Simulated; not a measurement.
Md4+, 97 electrons, occupied as [Xe] 4f14 5d10 5f11.25 6s1.75 6p6 (fractional occupations, a model configuration).

All-electron calculation, non-relativistic Kohn-Sham, exchange-only r2SCAN, spin-polarised, spherical densities, point nucleus; open shells are filled with parallel spins first (spin-orbit coupling, left out, can overturn this in heavy ions); meta-GGA in the generalised Kohn-Sham scheme; relativity is left out, which matters for an element this heavy. Program: a radial shooting solver on a logarithmic mesh with Libxc functionals.

Energy parts (eV):
total: -871471.56
kinetic: 871471.55
electron-nucleus: -2064143.33
Hartree: 334821.92
exchange: -13621.70

Orbitals (lengths in bohr, moments of r in powers of bohr; r(90%) holds 90 % of the orbital's charge):
1s up: occ. 1; eigenvalue (eV) -122101.8; <1/r> 100.4; <r^4> 2.252e-07; r(90%) 0.0266
1s down: occ. 1; eigenvalue (eV) -122101.8; <1/r> 100.4; <r^4> 2.252e-07; r(90%) 0.0266
2s up: occ. 1; eigenvalue (eV) -21651.74; <1/r> 23.92; <r^4> 0.00003469; r(90%) 0.0955
2s down: occ. 1; eigenvalue (eV) -21651.70; <1/r> 23.92; <r^4> 0.00003469; r(90%) 0.0955
2p up: occ. 3; eigenvalue (eV) -21008.72; <1/r> 23.96; <r^4> 0.00002139; r(90%) 0.0847
2p down: occ. 3; eigenvalue (eV) -21008.69; <1/r> 23.96; <r^4> 0.00002139; r(90%) 0.0847
3s up: occ. 1; eigenvalue (eV) -5667.062; <1/r> 9.510; <r^4> 0.001083; r(90%) 0.224
3s down: occ. 1; eigenvalue (eV) -5666.088; <1/r> 9.510; <r^4> 0.001083; r(90%) 0.224
3p up: occ. 3; eigenvalue (eV) -5346.664; <1/r> 9.472; <r^4> 0.0009308; r(90%) 0.217
3p down: occ. 3; eigenvalue (eV) -5345.785; <1/r> 9.472; <r^4> 0.0009307; r(90%) 0.217
3d up: occ. 5; eigenvalue (eV) -4748.548; <1/r> 9.426; <r^4> 0.0005829; r(90%) 0.194
3d down: occ. 5; eigenvalue (eV) -4747.929; <1/r> 9.427; <r^4> 0.0005828; r(90%) 0.194
4s up: occ. 1; eigenvalue (eV) -1535.978; <1/r> 4.399; <r^4> 0.01939; r(90%) 0.458
4s down: occ. 1; eigenvalue (eV) -1535.810; <1/r> 4.399; <r^4> 0.01938; r(90%) 0.458
4p up: occ. 3; eigenvalue (eV) -1382.284; <1/r> 4.322; <r^4> 0.01957; r(90%) 0.461
4p down: occ. 3; eigenvalue (eV) -1382.068; <1/r> 4.322; <r^4> 0.01956; r(90%) 0.460
4d up: occ. 5; eigenvalue (eV) -1094.895; <1/r> 4.180; <r^4> 0.01940; r(90%) 0.462
4d down: occ. 5; eigenvalue (eV) -1094.550; <1/r> 4.179; <r^4> 0.01938; r(90%) 0.461
4f up: occ. 7; eigenvalue (eV) -694.2282; <1/r> 3.972; <r^4> 0.01739; r(90%) 0.450
4f down: occ. 7; eigenvalue (eV) -693.5522; <1/r> 3.972; <r^4> 0.01736; r(90%) 0.450
5s up: occ. 1; eigenvalue (eV) -374.5566; <1/r> 2.087; <r^4> 0.3128; r(90%) 0.916
5s down: occ. 1; eigenvalue (eV) -371.7783; <1/r> 2.091; <r^4> 0.3114; r(90%) 0.915
5p up: occ. 3; eigenvalue (eV) -311.0173; <1/r> 2.000; <r^4> 0.3662; r(90%) 0.954
5p down: occ. 3; eigenvalue (eV) -308.1500; <1/r> 2.004; <r^4> 0.3646; r(90%) 0.953
5d up: occ. 5; eigenvalue (eV) -197.7885; <1/r> 1.810; <r^4> 0.5444; r(90%) 1.06
5d down: occ. 5; eigenvalue (eV) -194.7747; <1/r> 1.813; <r^4> 0.5435; r(90%) 1.06
5f up: occ. 7; eigenvalue (eV) -62.0801; <1/r> 1.391; <r^4> 1.947; r(90%) 1.45
5f down: occ. 4.25; eigenvalue (eV) -59.1486; <1/r> 1.386; <r^4> 2.055; r(90%) 1.46
6s up: occ. 1; eigenvalue (eV) -83.0019; <1/r> 0.8969; <r^4> 7.407; r(90%) 2.03
6s down: occ. 0.75; eigenvalue (eV) -81.2222; <1/r> 0.8849; <r^4> 7.745; r(90%) 2.05
6p up: occ. 3; eigenvalue (eV) -64.1734; <1/r> 0.8118; <r^4> 10.95; r(90%) 2.24
6p down: occ. 3; eigenvalue (eV) -62.7832; <1/r> 0.7993; <r^4> 11.51; r(90%) 2.27

The highest occupied level is 5f down at -59.149 eV. Spin moment in Bohr magnetons: 3. The spin density at the nucleus is 31.17 e/bohr^3 (1s 0.10, 2s -0.21, 3s -1.06, 4s 0.40, 5s -2.65, 6s 34.60). The electron density at the nucleus is 7.459e+05 e/bohr^3.

Cost: the calculation behind this took 0.3 s of wall time on one thread (processor not recorded).
